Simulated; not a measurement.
Consider the formal exchange of groups at the Si–Cl bond: `O[Si](O)(O)Cl` + `CCC[SiH2]O` → `O[SiH2]C[Si](O)(O)O` + `CCCl`.

Computed with an electronic-structure code on PBE0-D4/def2-TZVP structures; ΔE is electronic, products minus reactants. CBS: MP2 limit from def2 TZ/QZ plus the TZ coupled-cluster correction, frozen cores. DFT in def2-TZVPP. Each species was taken in one conformer, which may not be the lowest.

```tsv
level	ΔE (kJ/mol)
r2SCAN-D4	79.6
PBE0	80.0
CCSD(T)/def2-TZVPP	80.1
SCS-MP2/def2-QZVPP	84.4
```

Task: What does CCSD(T)/CBS give? (An estimate is asked.)

Result: The calculation gave: +80.6 kJ/mol. The listed levels differ from it by -1.0, -0.6, -0.5, 3.8 kJ/mol.

Largest T1 diagnostic among the species: 0.011.

In def2-TZVPP, CCSD(T) changes the Hartree–Fock value by −13.1 kJ/mol (the triples alone add −2.8 kJ/mol) and MP2 changes it by −9.6 kJ/mol. From PBE to PBE0 (25 % exact exchange), in def2-TZVPP and without D4, ΔE moves by +4.6 kJ/mol.

CCSD(T)/CBS has its own doubt, a few kJ/mol and more with outer-core shells, so smaller differences from it don't rank the levels.

Wall times of runs on species here: PBE0-D4/def2-TZVP vibrational analysis (2 runs), 66 to 70 s each. They ran on 2 to 4 threads of AMD EPYC 7R13 or Arm Neoverse V1. Shared hosts; development build.
